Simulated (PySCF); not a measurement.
Ag(CO)Br, CAgBrO (singlet state).
SMILES: `[O+]#[C-]->[Ag][Br]`

The closed-shell ground state was solved at several levels (PySCF, density fitting, gas phase). Isolated species at its PBE0-D3(BJ)/def2-SVP geometry, gas phase. Atoms past krypton carry effective core potentials; spin–orbit coupling is left out.

```json
{"level": "CAM-B3LYP/def2-SVPD", "basis functions": "118", "total energy (Eh)": "-2834.1606", "HOMO (eV)": "-8.52", "LUMO (eV)": "-1.70", "gap (eV)": "6.82", "dipole (D)": "6.10"}
{"level": "PBE0/pcSseg-1 (def2-TZVP on Ag)", "basis functions": "115", "total energy (Eh)": "-2833.8247", "HOMO (eV)": "-7.23", "LUMO (eV)": "-2.69", "gap (eV)": "4.54", "dipole (D)": "5.61"}
```

(1) What might B3LYP/pcSseg-1 (def2-TZVP on Ag) (115 basis functions) give for the same quantities?

(2) Over all these levels, which gives the widest orbital gap and which the narrowest?

(3) How far do the dipole and the HOMO energy spread over the levels?

Results:

(1) Total energy -2834.3437 Eh, HOMO -6.99 eV, LUMO -2.91 eV, gap 4.08 eV, dipole 5.27 D.

(2) CAM-B3LYP/def2-SVPD (range-separated hybrid) has the widest, 6.82 eV, and B3LYP/pcSseg-1 (def2-TZVP on Ag) (global hybrid, 20 % exact exchange) the narrowest, 4.08 eV. Functional and basis both differ between the two, so the spread mixes both effects.

(3) The dipole runs from 5.27 to 6.10 D (mean 5.66 D) and the HOMO from -8.52 to -6.99 eV.

Wall time of the runs with 4 atoms in the input: B3LYP/pcSseg-1 Ag:def2-TZVP NMR shielding, 10 s; PBE0/pcSseg-1 Ag:def2-TZVP NMR shielding, 13 s; TDDFT CAM-B3LYP/def2-SVPD, 48 s. They ran on one thread (processor not recorded). Each time covers all that its run computed.
